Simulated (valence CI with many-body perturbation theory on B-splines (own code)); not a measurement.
The numbers below are computed, except where a source is named.
## Hyperfine factors and g values of Og CXIII

Method: configuration interaction combined with many-body perturbation theory (CI+MBPT): four valence electrons over a frozen Dirac-Fock core [He], a basis of 11 s, 11 p, 10 d, 8 f, 5 g, 2 h functions for each j, with the one-electron correlation potential Σ1, the two-electron term Σ2, the three-electron term Σ3, Breit, model QED; selected CI, second order for the rest, scaled by the run's own slope (own B-spline code, finite nucleus).

The last digits are not significant, and no measured levels were compared; by estimate large intervals hold to a few tenths of a per cent, small ones and those within an open d or f shell to about a per cent. Among the levels kept, up to 1500 cm⁻¹ of a level comes from second order outside the variational space, and about a tenth of that is noise between levels of different J, which matters for small intervals. The start configuration was taken from a lighter ion of the sequence.

A/g_I is the dipole constant over the nuclear g factor μ/I (μ in nuclear magnetons, uniformly magnetised nucleus), B/Q the quadrupole constant per barn. Both hold the static response of the core; the bare values leave it out. Large factors of s and p1/2 electrons are usually good to 5 to 10 %; those of open d and f shells near neutrality can be off by tens of per cent, and small factors of p3/2, d and f electrons come from cancelling terms and can be off by a factor of two or in sign, in half-filled shells by more. B is blank for J = 1/2, where it vanishes, and for nearly pure S terms. Energies count from the lowest level. Levels with J = 0 are left out.

Levels are named by their leading jj configuration (3d3/2^4 stands for four electrons in 3d with j = 3/2), which in mixed levels can hold well under half, so a name can repeat and another be missing. Letters in brackets count levels of one name in rising energy.

| Level | E (Ry) | g | A/g_I (MHz) | A/g_I bare | B/Q (MHz/b) | B/Q bare |
| --- | --- | --- | --- | --- | --- | --- |
| (2s^2 2p1/2 2p3/2) J=1 | 1121.1 | 1.421 | -4.13e+07 | -4.11e+07 | 4580000 | 4580000 |
| (2s^2 2p1/2 2p3/2) J=2 | 1121.4 | 1.053 | 4.93e+07 | 4.93e+07 | 9010000 | 9020000 |
| (2s 2p1/2^2 2p3/2) J=2 | 1153.0 | 1.393 | 1.02e+08 | 1.01e+08 | 9060000 | 9070000 |
| (2s 2p1/2^2 2p3/2) J=1 | 1166.5 | 1.082 | -9.43e+07 | -9.32e+07 | 4780000 | 4780000 |
| (2s^2 2p3/2^2) J=2 | 2256.3 | 1.235 | 4070000 | 4140000 | 162000 | 162000 |
| (2s 2p1/2 2p3/2^2) J=2 [a] | 2274.6 | 1.492 | 6.14e+07 | 6.07e+07 | 526000 | 526000 |
| (2s 2p1/2 2p3/2^2) J=3 | 2276.6 | 1.215 | 1.00e+08 | 9.96e+07 | -20700 | -20800 |
| (2s 2p1/2 2p3/2^2) J=2 [b] | 2292.5 | 0.970 | -5370000 | -4780000 | -359000 | -359000 |
| (2s 2p1/2 2p3/2^2) J=1 [a] | 2292.9 | 1.184 | 2.26e+08 | 2.24e+08 | -4450000 | -4460000 |
| (2s 2p1/2 2p3/2^2) J=1 [b] | 2293.1 | 1.256 | -7.33e+07 | -7.26e+07 | 4020000 | 4020000 |
| (2p1/2^2 2p3/2^2) J=2 | 2327.3 | 1.238 | 3840000 | 4050000 | 158000 | 158000 |
| (2s^2 2p1/2 3s) J=1 | 2649.4 | 1.219 | 1.50e+08 | 1.50e+08 | -42600 | -42600 |
| (2s^2 2p1/2 3p1/2) J=1 | 2656.9 | 0.550 | 1.22e+08 | 1.22e+08 | -10800 | -10800 |
| (2s 2p1/2^2 3s) J=1 | 2679.5 | 1.895 | 2.56e+08 | 2.54e+08 | 7500 | 7510 |
| (2s 2p1/2^2 3p1/2) J=1 | 2689.0 | 1.227 | 2.28e+08 | 2.26e+08 | -7770 | -7780 |
| (2s^2 2p1/2 3p3/2) J=2 | 2992.0 | 1.093 | 4.75e+07 | 4.75e+07 | 3130000 | 3130000 |
| (2s^2 2p1/2 3p3/2) J=1 | 2992.4 | 1.488 | -4.48e+07 | -4.47e+07 | 1580000 | 1580000 |
| (2s^2 2p1/2 3d3/2) J=2 | 3000.6 | 0.692 | 4.71e+07 | 4.71e+07 | 609000 | 611000 |
| (2s^2 2p1/2 3d3/2) J=1 | 3002.3 | 0.822 | -4.59e+07 | -4.58e+07 | 312000 | 313000 |
| (2s 2p1/2^2 3p3/2) J=2 | 3022.2 | 1.432 | 1.01e+08 | 9.96e+07 | 3130000 | 3130000 |
| (2s 2p1/2^2 3p3/2) J=1 | 3023.8 | 1.148 | -9.78e+07 | -9.67e+07 | 1590000 | 1590000 |
| (2s 2p1/2^2 3d3/2) J=2 | 3030.8 | 1.033 | 1.00e+08 | 9.92e+07 | 588000 | 590000 |
| (2s 2p1/2^2 3d3/2) J=1 | 3031.0 | 0.481 | -9.88e+07 | -9.78e+07 | 297000 | 298000 |
| (2s^2 2p1/2 3d5/2) J=3 | 3063.6 | 1.051 | 3.12e+07 | 3.12e+07 | 519000 | 521000 |
| (2s^2 2p1/2 3d5/2) J=2 | 3063.6 | 1.271 | -3.07e+07 | -3.06e+07 | 434000 | 436000 |
| (2s 2p1/2^2 3d5/2) J=3 | 3092.6 | 1.277 | 6.67e+07 | 6.60e+07 | 516000 | 518000 |
| (2s 2p1/2^2 3d5/2) J=2 | 3094.4 | 1.043 | -6.62e+07 | -6.55e+07 | 413000 | 414000 |
| (2s 2p3/2^3) J=2 | 3421.8 | 1.383 | 1.04e+08 | 1.03e+08 | -9300000 | -9310000 |
| (2s 2p3/2^3) J=1 | 3435.3 | 1.088 | -9.55e+07 | -9.44e+07 | -4400000 | -4410000 |
| (2p1/2 2p3/2^3) J=1 | 3458.3 | 1.421 | -4.20e+07 | -4.16e+07 | -4600000 | -4600000 |
| (2p1/2 2p3/2^3) J=2 | 3458.7 | 1.051 | 4.97e+07 | 4.97e+07 | -9340000 | -9360000 |

Timing: the calculation behind this needed 2.2 min of wall time on one thread of Arm Neoverse V2. The host was shared, so the time is rough.
